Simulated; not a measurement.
P4+, 11 electrons, occupied as [Ne] 3s1. Calculated with a radial shooting solver on a logarithmic mesh with Libxc functionals: Dirac Kohn-Sham, PBEsol, spin-unpolarised, spherical densities, finite nucleus; Fermi nuclear charge, rms radius 3.1889 fm.

Normalised radial functions P(r) = r R(r) (large component), r in bohr:

r          2s1/2   2p3/2
0.0109    0.2866  0.0118
0.01229   0.3159  0.0149
0.01374   0.3452  0.0184
0.0155    0.3783  0.0231
0.01747   0.4131  0.0290
0.0197    0.4491  0.0362
0.02204   0.4834  0.0445
0.02484   0.5203  0.0554
0.02801   0.5563  0.0688
0.03158   0.5905  0.0852
0.03561   0.6212  0.1052
0.03983   0.6453  0.1276
0.04491   0.6644  0.1563
0.05063   0.6740  0.1907
0.05709   0.6717  0.2315
0.06386   0.6563  0.2761
0.072     0.6228  0.3315
0.08118   0.5689  0.3954
0.09153   0.4921  0.4681
0.1032    0.3904  0.5496
0.1154    0.2720  0.6333
0.1301    0.1204  0.7301
0.1467   -0.0551  0.8324
0.1654   -0.2506  0.9378
0.1851   -0.4457  1.0359
0.2086   -0.6604  1.1364
0.2352   -0.8707  1.2273
0.2652   -1.0648  1.3027
0.2991   -1.2300  1.3566
0.3345   -1.3477  1.3831
0.3771   -1.4253  1.3816
0.4252   -1.4467  1.3470
0.4794   -1.4101  1.2790
0.5363   -1.3268  1.1874
0.6046   -1.1928  1.0637
0.6817   -1.0254  0.9206
0.7686   -0.8401  0.7670
0.8667   -0.6535  0.6127
0.9694   -0.4913  0.4764
1.093    -0.3410  0.3461
1.232    -0.2212  0.2376
1.389    -0.1332  0.1531
1.554    -0.0769  0.0952
1.752    -0.0390  0.0529
1.976    -0.0178  0.0268
2.228    -0.0072  0.0122
2.511    -0.0026  0.0050
2.809    -0.0008  0.0019
3.167    -0.0002  0.0006
3.571    0.0000  0.0002
4.026    0.0000  0.0000
4.504    0.0000  0.0000
5.078    0.0000  0.0000
5.725    0.0000  0.0000

2s1/2: eigenvalue -229.63 eV, 1 radial node at r = 0.142 bohr, <r> = 0.518 bohr, 90 % of the charge inside 0.812 bohr. 2p3/2: eigenvalue -180.27 eV, 0 radial nodes, <r> = 0.482 bohr, 90 % of the charge inside 0.804 bohr.

Timing: the calculation behind this needed 0.06 s on one thread (processor not recorded).
